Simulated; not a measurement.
**Nudged elastic band run: FH6O3PSi**

The input (input.yaml):

```yaml
crystal:
  periodic: [false, false, false]
  atoms:
    - { symbol: Si, position_ang: [-0.12046, -0.332839, -0.163467] }
    - { symbol: F, position_ang: [-0.197311, -0.344926, 1.455613] }
    - { symbol: O, position_ang: [1.440221, -0.503193, -0.618326] }
    - { symbol: H, position_ang: [1.958866, -1.182792, -0.1797] }
    - { symbol: O, position_ang: [-0.626563, 1.093041, -0.777295] }
    - { symbol: H, position_ang: [-1.523351, 1.097056, -1.123041] }
    - { symbol: O, position_ang: [-1.107078, -1.550014, -0.665637] }
    - { symbol: H, position_ang: [-1.509286, -2.089873, 0.020562] }
    - { symbol: P, position_ang: [2.005896, 2.767357, 1.447906] }
    - { symbol: H, position_ang: [2.529041, 1.729236, 0.619249] }
    - { symbol: H, position_ang: [0.874449, 2.958135, 0.599553] }
    - { symbol: H, position_ang: [1.310078, 1.844013, 2.286082] }
basis:
  gaussian: { orbitals: def2-SVP }
hamiltonian:
  xc: pbe0
  dispersion: d4
neb:
  order_check: false
  images: 9
  f_tol: 0.03
  max_iterations: 60
  final_atoms:
    - { symbol: Si, position_ang: [0.37696835, 0.25392348, -0.42881182] }
    - { symbol: F, position_ang: [0.00144707, -0.4588812, 2.86888268] }
    - { symbol: O, position_ang: [1.6989677, -0.69845743, -0.6756113] }
    - { symbol: H, position_ang: [1.63965729, -1.33462726, -1.39627009] }
    - { symbol: O, position_ang: [-0.14044483, 0.8304474, -1.88709884] }
    - { symbol: H, position_ang: [-1.09289307, 0.94889295, -1.95986922] }
    - { symbol: O, position_ang: [-0.92626679, -0.46821839, 0.26988631] }
    - { symbol: H, position_ang: [-0.82106183, -0.65158187, 1.21896881] }
    - { symbol: P, position_ang: [1.15954824, 1.74418168, 1.07425911] }
    - { symbol: H, position_ang: [2.29549636, 2.22375408, 0.36887128] }
    - { symbol: H, position_ang: [0.28246812, 2.81733922, 0.75576402] }
    - { symbol: H, position_ang: [0.56061539, 0.27842834, 2.69252807] }
  initial_path:
    images:
      - { positions_ang: [[-0.12046, -0.332839, -0.163467], [-0.197311, -0.344926, 1.455613], [1.440221, -0.503193, -0.618326], [1.958866, -1.182792, -0.1797], [-0.626563, 1.093041, -0.777295], [-1.523351, 1.097056, -1.123041], [-1.107078, -1.550014, -0.665637], [-1.509286, -2.089873, 0.020562], [2.005896, 2.767357, 1.447906], [2.529041, 1.729236, 0.619249], [0.874449, 2.958135, 0.599553], [1.310078, 1.844013, 2.286082]] }
      - { positions_ang: [[-0.0937021, -0.26837273, -0.13130429], [-0.16362428, -0.2728447, 1.55183305], [1.47399436, -0.40058091, -0.60021686], [1.95596753, -1.13383301, -0.26866396], [-0.65909197, 1.14216143, -0.74139219], [-1.56624219, 1.09525899, -1.06594088], [-1.0340186, -1.5205085, -0.64451295], [-1.44841956, -2.04502323, 0.0581819], [1.857214, 2.61063925, 1.31433753], [2.49218152, 1.69791143, 0.81585632], [1.05246069, 2.90616859, 0.41169205], [1.1677826, 1.67422438, 2.20162929]] }
      - { positions_ang: [[-0.06694421, -0.20390646, -0.09914157], [-0.12993755, -0.2007634, 1.64805311], [1.50776772, -0.29796882, -0.58210772], [1.95306906, -1.08487402, -0.35762792], [-0.69162094, 1.19128186, -0.70548939], [-1.60913338, 1.09346199, -1.00884077], [-0.9609592, -1.491003, -0.62338891], [-1.38755312, -2.00017347, 0.0958018], [1.708532, 2.45392149, 1.18076906], [2.45532203, 1.66658687, 1.01246364], [1.23047238, 2.85420219, 0.2238311], [1.0254872, 1.50443577, 2.11717657]] }
      - { positions_ang: [[-0.04018631, -0.13944019, -0.06697886], [-0.09625083, -0.1286821, 1.74427316], [1.54154109, -0.19535673, -0.56399858], [1.9501706, -1.03591503, -0.44659188], [-0.72414991, 1.24040229, -0.66958658], [-1.65202457, 1.09166498, -0.95174065], [-0.8878998, -1.4614975, -0.60226486], [-1.32668668, -1.9553237, 0.13342169], [1.55985, 2.29720374, 1.04720059], [2.41846255, 1.6352623, 1.20907096], [1.40848407, 2.80223578, 0.03597015], [0.8831918, 1.33464715, 2.03272386]] }
      - { positions_ang: [[-0.01342841, -0.07497392, -0.03481615], [-0.06256411, -0.0566008, 1.84049321], [1.57531445, -0.09274464, -0.54588943], [1.94727213, -0.98695604, -0.53555584], [-0.75667888, 1.28952272, -0.63368378], [-1.69491575, 1.08986798, -0.89464054], [-0.8148404, -1.431992, -0.58114082], [-1.26582024, -1.91047394, 0.17104159], [1.411168, 2.14048599, 0.91363212], [2.38160307, 1.60393773, 1.40567828], [1.58649576, 2.75026937, -0.15189079], [0.7408964, 1.16485854, 1.94827114]] }
      - { positions_ang: [[0.01332949, -0.01050765, -0.00265343], [-0.02887739, 0.0154805, 1.93671327], [1.60908781, 0.00986746, -0.52778029], [1.94437366, -0.93799705, -0.6245198], [-0.78920786, 1.33864315, -0.59778097], [-1.73780694, 1.08807097, -0.83754042], [-0.741781, -1.4024865, -0.56001677], [-1.2049538, -1.86562417, 0.20866149], [1.26248599, 1.98376823, 0.78006365], [2.34474358, 1.57261317, 1.6022856], [1.76450745, 2.69830297, -0.33975174], [0.598601, 0.99506992, 1.86381843]] }
      - { positions_ang: [[0.08605726, 0.04237858, -0.08788511], [-0.0228125, -0.07939184, 2.12314715], [1.62706379, -0.13179752, -0.55734649], [1.88343039, -1.01732309, -0.77886986], [-0.65945525, 1.237004, -0.85564454], [-1.60882417, 1.06023537, -1.06200618], [-0.77867816, -1.21563288, -0.39403615], [-1.12817541, -1.62281571, 0.41072295], [1.24189844, 1.93585092, 0.83890274], [2.33489414, 1.70284135, 1.35560273], [1.46809959, 2.72211022, -0.12064859], [0.59100388, 0.85174161, 2.02956036]] }
      - { positions_ang: [[0.15878503, 0.0952648, -0.17311679], [-0.0167476, -0.17426418, 2.30958103], [1.64503977, -0.2734625, -0.5869127], [1.82248711, -1.09664914, -0.93321992], [-0.52970265, 1.13536485, -1.11350812], [-1.47984139, 1.03239976, -1.28647194], [-0.81557531, -1.02877926, -0.22805554], [-1.05139701, -1.38000725, 0.61278442], [1.22131089, 1.88793361, 0.89774183], [2.32504469, 1.83306953, 1.10891987], [1.17169172, 2.74591747, 0.09845456], [0.58340676, 0.70841329, 2.19530229]] }
      - { positions_ang: [[0.23151281, 0.14815103, -0.25834847], [-0.01068271, -0.26913652, 2.49601492], [1.66301574, -0.41512747, -0.6164789], [1.76154384, -1.17597518, -1.08756997], [-0.39995004, 1.0337257, -1.37137169], [-1.35085862, 1.00456416, -1.5109377], [-0.85247247, -0.84192563, -0.06207492], [-0.97461862, -1.13719879, 0.81484588], [1.20072334, 1.8400163, 0.95658092], [2.31519525, 1.96329771, 0.86223701], [0.87528385, 2.76972472, 0.31755771], [0.57580964, 0.56508497, 2.36104422]] }
      - { positions_ang: [[0.30424058, 0.20103725, -0.34358015], [-0.00461782, -0.36400886, 2.6824488], [1.68099172, -0.55679245, -0.6460451], [1.70060056, -1.25530122, -1.24192003], [-0.27019744, 0.93208655, -1.62923526], [-1.22187584, 0.97672855, -1.73540346], [-0.88936963, -0.65507201, 0.10390569], [-0.89784022, -0.89439033, 1.01690734], [1.18013579, 1.79209899, 1.01542002], [2.3053458, 2.0935259, 0.61555414], [0.57887599, 2.79353197, 0.53666086], [0.56821251, 0.42175665, 2.52678614]] }
      - { positions_ang: [[0.37696835, 0.25392348, -0.42881182], [0.00144707, -0.4588812, 2.86888268], [1.6989677, -0.69845743, -0.6756113], [1.63965729, -1.33462726, -1.39627009], [-0.14044483, 0.8304474, -1.88709884], [-1.09289307, 0.94889295, -1.95986922], [-0.92626679, -0.46821839, 0.26988631], [-0.82106183, -0.65158187, 1.21896881], [1.15954824, 1.74418168, 1.07425911], [2.29549636, 2.22375408, 0.36887128], [0.28246812, 2.81733922, 0.75576402], [0.56061539, 0.27842834, 2.69252807]] }
```

Command:

```bash
$ dft run input.yaml --threads 4 --pin off --max-ram 5120MiB --backend cpu --events-out ev --progress --plain --runs-dir out
```

Output, in part (warnings, iteration lines):

```
NEB end point (image 0): max|allowed force component| = 8.481e-3 eV/Å (the criterion of neb.relax_end_points is 1.000e-2)
NEB end point (image 10): max|allowed force component| = 6.468e-3 eV/Å (the criterion of neb.relax_end_points is 1.000e-2)
NEB iter   1: max|band force component| = 1.426e1 eV/Å  barrier→ = 6.6376 eV  barrier← = 5.7247 eV  Δτ_max = 0.2000 Å  (288 SCF iters)
NEB iter   2: max|band force component| = 6.170e0 eV/Å  barrier→ = 3.5628 eV  barrier← = 2.6498 eV  Δτ_max = 0.2000 Å  (279 SCF iters)
NEB iter   3: max|band force component| = 2.507e0 eV/Å  barrier→ = 2.8382 eV  barrier← = 1.9252 eV  Δτ_max = 0.2000 Å  (265 SCF iters)
NEB iter   4: max|band force component| = 1.058e0 eV/Å  barrier→ = 2.6641 eV  barrier← = 1.7511 eV  Δτ_max = 0.1993 Å  (244 SCF iters)
NEB iter   5: max|band force component| = 1.442e0 eV/Å  barrier→ = 2.5030 eV  barrier← = 1.5901 eV  Δτ_max = 0.1007 Å  (249 SCF iters)
NEB iter   6: max|band force component| = 8.444e-1 eV/Å  barrier→ = 2.3148 eV  barrier← = 1.4018 eV  Δτ_max = 0.1002 Å  (241 SCF iters)
NEB iter   7: max|band force component| = 6.027e-1 eV/Å  barrier→ = 2.2072 eV  barrier← = 1.2943 eV  CI = image 5  Δτ_max = 0.1002 Å  (244 SCF iters)
NEB iter   8: max|band force component| = 4.579e-1 eV/Å  barrier→ = 2.3596 eV  barrier← = 1.4466 eV  CI = image 5  Δτ_max = 0.1968 Å  (239 SCF iters)
NEB iter   9: max|band force component| = 4.848e-1 eV/Å  barrier→ = 2.5149 eV  barrier← = 1.6019 eV  CI = image 5  Δτ_max = 0.1003 Å  (248 SCF iters)
NEB iter  10: max|band force component| = 6.428e-1 eV/Å  barrier→ = 2.5248 eV  barrier← = 1.6119 eV  CI = image 5  Δτ_max = 0.0503 Å  (238 SCF iters)
NEB iter  11: max|band force component| = 3.708e-1 eV/Å  barrier→ = 2.5044 eV  barrier← = 1.5914 eV  CI = image 5  Δτ_max = 0.0502 Å  (233 SCF iters)
NEB iter  12: max|band force component| = 2.094e-1 eV/Å  barrier→ = 2.4848 eV  barrier← = 1.5718 eV  CI = image 5  Δτ_max = 0.0502 Å  (238 SCF iters)
NEB iter  13: max|band force component| = 2.559e-1 eV/Å  barrier→ = 2.4749 eV  barrier← = 1.5620 eV  CI = image 5  Δτ_max = 0.0250 Å  (240 SCF iters)
NEB iter  14: max|band force component| = 2.263e-1 eV/Å  barrier→ = 2.4663 eV  barrier← = 1.5534 eV  CI = image 5  Δτ_max = 0.0251 Å  (241 SCF iters)
NEB iter  15: max|band force component| = 2.450e-1 eV/Å  barrier→ = 2.4572 eV  barrier← = 1.5443 eV  CI = image 5  Δτ_max = 0.0251 Å  (239 SCF iters)
NEB iter  16: max|band force component| = 3.128e-1 eV/Å  barrier→ = 2.4462 eV  barrier← = 1.5332 eV  CI = image 5  Δτ_max = 0.0251 Å  (240 SCF iters)
NEB iter  17: max|band force component| = 3.757e-1 eV/Å  barrier→ = 2.4329 eV  barrier← = 1.5199 eV  CI = image 5  Δτ_max = 0.0497 Å  (246 SCF iters)
NEB iter  18: max|band force component| = 4.920e-1 eV/Å  barrier→ = 2.3993 eV  barrier← = 1.4864 eV  CI = image 5  Δτ_max = 0.1019 Å  (239 SCF iters)
NEB iter  19: max|band force component| = 6.643e-1 eV/Å  barrier→ = 2.3145 eV  barrier← = 1.4015 eV  CI = image 5  Δτ_max = 0.1053 Å  (241 SCF iters)
NEB iter  20: max|band force component| = 3.332e-1 eV/Å  barrier→ = 2.3416 eV  barrier← = 1.4286 eV  CI = image 5  Δτ_max = 0.0865 Å  (243 SCF iters)
NEB iter  21: max|band force component| = 1.597e-1 eV/Å  barrier→ = 2.3337 eV  barrier← = 1.4207 eV  CI = image 5  Δτ_max = 0.0566 Å  (234 SCF iters)
NEB iter  22: max|band force component| = 2.626e-1 eV/Å  barrier→ = 2.3323 eV  barrier← = 1.4194 eV  CI = image 5  Δτ_max = 0.0291 Å  (241 SCF iters)
NEB iter  23: max|band force component| = 4.013e-1 eV/Å  barrier→ = 2.3314 eV  barrier← = 1.4184 eV  CI = image 5  Δτ_max = 0.0289 Å  (246 SCF iters)
NEB iter  24: max|band force component| = 4.887e-1 eV/Å  barrier→ = 2.3304 eV  barrier← = 1.4174 eV  CI = image 5  Δτ_max = 0.0571 Å  (229 SCF iters)
NEB iter  25: max|band force component| = 8.280e-1 eV/Å  barrier→ = 2.3299 eV  barrier← = 1.4170 eV  CI = image 5  Δτ_max = 0.1095 Å  (229 SCF iters)
NEB iter  26: max|band force component| = 1.528e0 eV/Å  barrier→ = 2.3296 eV  barrier← = 1.4167 eV  CI = image 5  Δτ_max = 0.1983 Å  (229 SCF iters)
NEB iter  27: max|band force component| = 1.043e0 eV/Å  barrier→ = 2.3293 eV  barrier← = 1.4163 eV  CI = image 5  Δτ_max = 0.1001 Å  (240 SCF iters)
NEB iter  28: max|band force component| = 1.089e0 eV/Å  barrier→ = 2.3289 eV  barrier← = 1.4160 eV  CI = image 5  Δτ_max = 0.0503 Å  (247 SCF iters)
NEB iter  29: max|band force component| = 5.863e-1 eV/Å  barrier→ = 2.3285 eV  barrier← = 1.4156 eV  CI = image 5  Δτ_max = 0.0502 Å  (241 SCF iters)
NEB iter  30: max|band force component| = 2.615e-1 eV/Å  barrier→ = 2.3280 eV  barrier← = 1.4151 eV  CI = image 5  Δτ_max = 0.1001 Å  (241 SCF iters)
NEB iter  31: max|band force component| = 1.806e-1 eV/Å  barrier→ = 2.3275 eV  barrier← = 1.4146 eV  CI = image 5  Δτ_max = 0.1021 Å  (239 SCF iters)
NEB iter  32: max|band force component| = 5.109e-1 eV/Å  barrier→ = 2.3271 eV  barrier← = 1.4141 eV  CI = image 5  Δτ_max = 0.0501 Å  (241 SCF iters)
NEB iter  33: max|band force component| = 2.053e-1 eV/Å  barrier→ = 2.3267 eV  barrier← = 1.4137 eV  CI = image 5  Δτ_max = 0.1002 Å  (236 SCF iters)
NEB iter  34: max|band force component| = 1.908e-1 eV/Å  barrier→ = 2.3263 eV  barrier← = 1.4134 eV  CI = image 5  Δτ_max = 0.0502 Å  (239 SCF iters)
NEB iter  35: max|band force component| = 1.715e-1 eV/Å  barrier→ = 2.3260 eV  barrier← = 1.4130 eV  CI = image 5  Δτ_max = 0.0507 Å  (238 SCF iters)
NEB iter  36: max|band force component| = 1.469e-1 eV/Å  barrier→ = 2.3257 eV  barrier← = 1.4128 eV  CI = image 5  Δτ_max = 0.0251 Å  (232 SCF iters)
NEB iter  37: max|band force component| = 1.250e-1 eV/Å  barrier→ = 2.3255 eV  barrier← = 1.4125 eV  CI = image 5  Δτ_max = 0.0251 Å  (222 SCF iters)
NEB iter  38: max|band force component| = 1.306e-1 eV/Å  barrier→ = 2.3253 eV  barrier← = 1.4123 eV  CI = image 5  Δτ_max = 0.0251 Å  (228 SCF iters)
NEB iter  39: max|band force component| = 1.495e-1 eV/Å  barrier→ = 2.3251 eV  barrier← = 1.4121 eV  CI = image 5  Δτ_max = 0.0250 Å  (222 SCF iters)
NEB iter  40: max|band force component| = 1.657e-1 eV/Å  barrier→ = 2.3249 eV  barrier← = 1.4120 eV  CI = image 5  Δτ_max = 0.0250 Å  (224 SCF iters)
NEB iter  41: max|band force component| = 2.036e-1 eV/Å  barrier→ = 2.3248 eV  barrier← = 1.4118 eV  CI = image 5  Δτ_max = 0.0251 Å  (227 SCF iters)
NEB iter  42: max|band force component| = 2.533e-1 eV/Å  barrier→ = 2.3246 eV  barrier← = 1.4117 eV  CI = image 5  Δτ_max = 0.0501 Å  (219 SCF iters)
NEB iter  43: max|band force component| = 3.367e-1 eV/Å  barrier→ = 2.3245 eV  barrier← = 1.4116 eV  CI = image 5  Δτ_max = 0.0999 Å  (220 SCF iters)
NEB iter  44: max|band force component| = 4.464e-1 eV/Å  barrier→ = 2.3244 eV  barrier← = 1.4115 eV  CI = image 5  Δτ_max = 0.1986 Å  (239 SCF iters)
NEB iter  45: max|band force component| = 5.837e-1 eV/Å  barrier→ = 2.3243 eV  barrier← = 1.4113 eV  CI = image 5  Δτ_max = 0.2000 Å  (237 SCF iters)
NEB iter  46: max|band force component| = 3.591e-1 eV/Å  barrier→ = 2.3242 eV  barrier← = 1.4112 eV  CI = image 5  Δτ_max = 0.1960 Å  (236 SCF iters)
NEB iter  47: max|band force component| = 2.131e-1 eV/Å  barrier→ = 2.3241 eV  barrier← = 1.4112 eV  CI = image 5  Δτ_max = 0.2000 Å  (243 SCF iters)
NEB iter  48: max|band force component| = 3.521e-1 eV/Å  barrier→ = 2.3240 eV  barrier← = 1.4111 eV  CI = image 5  Δτ_max = 0.1004 Å  (239 SCF iters)
NEB iter  49: max|band force component| = 1.411e-1 eV/Å  barrier→ = 2.3239 eV  barrier← = 1.4110 eV  CI = image 5  Δτ_max = 0.2000 Å  (229 SCF iters)
NEB iter  50: max|band force component| = 5.291e-1 eV/Å  barrier→ = 2.3239 eV  barrier← = 1.4109 eV  CI = image 5  Δτ_max = 0.1009 Å  (241 SCF iters)
NEB iter  51: max|band force component| = 1.496e-1 eV/Å  barrier→ = 2.3238 eV  barrier← = 1.4108 eV  CI = image 5  Δτ_max = 0.2000 Å  (232 SCF iters)
NEB iter  52: max|band force component| = 4.834e-1 eV/Å  barrier→ = 2.3237 eV  barrier← = 1.4107 eV  CI = image 5  Δτ_max = 0.1002 Å  (240 SCF iters)
NEB iter  53: max|band force component| = 2.147e-1 eV/Å  barrier→ = 2.3235 eV  barrier← = 1.4106 eV  CI = image 5  Δτ_max = 0.2000 Å  (237 SCF iters)
NEB iter  54: max|band force component| = 4.463e-1 eV/Å  barrier→ = 2.3234 eV  barrier← = 1.4105 eV  CI = image 5  Δτ_max = 0.1007 Å  (248 SCF iters)
NEB iter  55: max|band force component| = 2.245e-1 eV/Å  barrier→ = 2.3233 eV  barrier← = 1.4104 eV  CI = image 5  Δτ_max = 0.2000 Å  (243 SCF iters)
NEB iter  56: max|band force component| = 9.720e-1 eV/Å  barrier→ = 2.3232 eV  barrier← = 1.4103 eV  CI = image 5  Δτ_max = 0.1010 Å  (239 SCF iters)
NEB iter  57: max|band force component| = 1.650e-1 eV/Å  barrier→ = 2.3232 eV  barrier← = 1.4102 eV  CI = image 5  Δτ_max = 0.1948 Å  (236 SCF iters)
NEB iter  58: max|band force component| = 1.354e-1 eV/Å  barrier→ = 2.3231 eV  barrier← = 1.4101 eV  CI = image 5  Δτ_max = 0.1187 Å  (234 SCF iters)
NEB iter  59: max|band force component| = 1.729e-1 eV/Å  barrier→ = 2.3230 eV  barrier← = 1.4101 eV  CI = image 5  Δτ_max = 0.0408 Å  (225 SCF iters)
NEB iter  60: max|band force component| = 6.505e-2 eV/Å  barrier→ = 2.3230 eV  barrier← = 1.4100 eV  CI = image 5  Δτ_max = 0.0595 Å  (230 SCF iters)
Error: NEB band did not converge after 60 iterations: max|band force component| = 6.50e-2 eV/Å (threshold 3.0e-2); raise `neb.max_iterations` in a new run, which can start from the last band evaluated (`neb.initial_path`, with `crystal.atoms` and `neb.final_atoms` set to its first and last images), …
```

It did not converge within its limit. The band didn't meet its force threshold, so its energies are provisional: the largest band force was still 0.07 eV/Å, and over the last iterations the top stayed at 2.32 eV. Inner images lie below an end point, which means an intermediate or an end that isn't the lowest structure nearby. The orbitals stay closed-shell, which can raise the energy where a bond breaks towards radicals; this wasn't checked here.

Final band (atoms are numbered from 1 in the order of the input):

```
image  path coordinate (Å)  energy (kJ/mol)  Si1–F2 (Å)  P9–H12 (Å)  Si1–P9 (Å)
    0                 0.00              0.0        1.62        1.43        4.09
    1                 1.11             -4.3        1.61        1.43        4.11
    2                 2.23             -2.8        1.61        1.43        4.05
    3                 3.34             43.2        1.63        1.41        3.60
    4                 4.45             62.2        1.67        1.41        2.51
    5                 5.57            224.1        2.02        1.63        2.34
    6                 6.80            116.3        2.94        2.04        2.28
    7                 8.04             88.3        3.40        2.26        2.26
    8                 9.28             93.5        3.52        2.24        2.27
    9                10.52             91.1        3.51        2.24        2.27
   10                11.76             88.1        3.39        2.26        2.26
```

The run took 15 min on 4 threads of Arm Neoverse V2 (shared host), peak memory 0.35 GiB.
